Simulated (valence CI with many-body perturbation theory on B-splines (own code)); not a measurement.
# A CI+MBPT run for At⁶⁴⁺

Computed by configuration interaction combined with many-body perturbation theory (CI+MBPT): three valence electrons over a frozen Dirac-Fock core [Ar], a basis of 6 s, 6 p, 5 d, 5 f, 1 g functions for each j, with the one-electron correlation potential Σ1 (screened to all orders), the two-electron term Σ2, the three-electron term Σ3, Breit, model QED; selected single and double excitations, second order for the rest, scaled by the run's own slope (own B-spline code, finite nucleus).

Command, and the settings that its task file holds:

```sh
python run_cv.py task.json out
```

```
atom At  Z=85  mass_number=210  rms_radius_fm=5.5391
core [Ar]
valence 3d3
avg = 1
basis = S
breit = 1
cap = 10000
capref = 1200
cscale = 1
de = 0.0
dress = 0
eps = 2e-08
extrap = 1
h = 0.33
hh = 1
l2 = 3
lcore = 6
maxit = 60
n2 = 5
natural = 1
nlev = 20
nno = [3, 3, 3, 3, 1]
nroot = 26
nsp = [3, 3, 2, 2, 0]
pt2 = 1
qed = 1
rpa = 1
s1 = 1
s2 = 1
s3 = 1
screen = 1
tol = 2e-05
whole = 1
```

It took 22 s on 1 thread of Arm Neoverse N1 (shared host).

Log. The first blocks belong to the next ion, which gives the ionisation energy. Fields: 2J, parity (1 odd), roots, reference size, generating configurations, candidates as configurations/state functions, variational space P, stored matrix elements, Davidson steps; e2 is the range of second-order energies in hartree. The first line gives the box (bohr), its intervals, the orbitals and the steps of their self-consistent field. Window is the range of levels sought, series limit the energy at which the first omitted orbital would enter, core excitation an estimate of the first excitation out of the core, left out the lowest levels not solved, and shifts from estimates the range by which levels moved from their first estimate, all in cm⁻¹.

```
rmax 1.8 intervals 48 orbitals 40 references ['3d3', '3d2 4s', '3d2 4p'] scf 2 t 0.9
2J=4 par=0 roots 2 ref 42 generators 2 cand 293/293 P 318/318 nnz 0 it 0
2J=4 par=0 roots 2 ref 42 generators 3 cand 17/17 P 331/331 nnz 0 it 0
   second order: generators 3 cand 4/4 e2 -0.00000 -0.00000
2J=0 par=0 roots 2 ref 17 generators 2 cand 108/108 P 121/121 nnz 0 it 0
2J=0 par=0 roots 2 ref 17 generators 2 cand 4/4 P 124/124 nnz 0 it 0
   second order: generators 2 cand 1/1 e2 -0.00000 -0.00000
reference levels 431, estimated 16, window 2256486 1/cm; series limit 38513998, core excitation 2820607
2J=3 par=0 roots 4 ref 31 generators 4 cand 219/441 P 705/1757 nnz 0 it 4
2J=3 par=0 roots 4 ref 31 generators 4 cand 106/192 P 761/1881 nnz 0 it 4
   second order: generators 5 cand 427/1014 e2 -0.00000 -0.00000
2J=5 par=0 roots 4 ref 33 generators 3 cand 223/513 P 708/2029 nnz 0 it 4
2J=5 par=0 roots 4 ref 33 generators 3 cand 109/238 P 765/2178 nnz 0 it 4
   second order: generators 4 cand 428/1036 e2 -0.00000 -0.00000
2J=9 par=0 roots 2 ref 18 generators 3 cand 206/407 P 544/1395 nnz 0 it 3
2J=9 par=0 roots 2 ref 18 generators 3 cand 121/220 P 600/1521 nnz 0 it 4
   second order: generators 3 cand 65/94 e2 -0.00000 -0.00000
2J=7 par=0 roots 3 ref 25 generators 2 cand 209/475 P 663/1845 nnz 0 it 3
2J=7 par=0 roots 3 ref 25 generators 2 cand 105/236 P 722/2002 nnz 0 it 3
   second order: generators 2 cand 46/79 e2 -0.00000 -0.00000
2J=1 par=0 roots 2 ref 19 generators 2 cand 169/248 P 632/1009 nnz 0 it 0
2J=1 par=0 roots 2 ref 19 generators 2 cand 88/118 P 670/1071 nnz 0 it 0
   second order: generators 2 cand 50/56 e2 -0.00000 -0.00000
2J=11 par=0 roots 1 ref 6 generators 1 cand 165/264 P 381/858 nnz 0 it 0
2J=11 par=0 roots 1 ref 6 generators 1 cand 121/185 P 425/939 nnz 0 it 0
   second order: generators 1 cand 77/104 e2 -0.00000 -0.00000
left out: unestimated 3400029, estimated none, shifts from estimates -0 to 0
operators 1.6
```

The Davidson iterations converged.

The last digits are not significant, and no measured levels were compared; by estimate large intervals hold to a few tenths of a per cent, small ones and those within an open d or f shell to about a per cent. The list stops below the first excitations out of the core. Only levels of the ground parity were solved; by the run's estimate the other parity begins above the list, which can be wrong where configurations are misplaced.

```yaml
Valence_energy: -816.3419 hartree
Ionisation_energy: "7231.1 eV (NIST: 7230 ± 24 eV (theoretical))"
Reference_configurations_for_the_orbitals: 3d3, 3d2 4s, 3d2 4p
Radial_orbitals: 40
Box_radius: 1.763 bohr
Largest_variational_space: 2178
Lowest_levels: (3d3/2^3) J=3/2 0, (3d3/2^2 3d5/2) J=5/2 [a] 1065800, (3d3/2^2 3d5/2) J=3/2 1124000, (3d3/2^2 3d5/2) J=9/2 1154600, (3d3/2^2 3d5/2) J=7/2 1163000, (3d3/2^2 3d5/2) J=1/2 1176400, (3d3/2^2 3d5/2) J=5/2 [b] 1414200, (3d3/2 3d5/2^2) J=7/2 2211400 cm⁻¹
```

Levels are named by their leading jj configuration (3d3/2^4 stands for four electrons in 3d with j = 3/2), which in mixed levels can hold well under half, so a name can repeat and another be missing. Letters in brackets count levels of one name in rising energy.
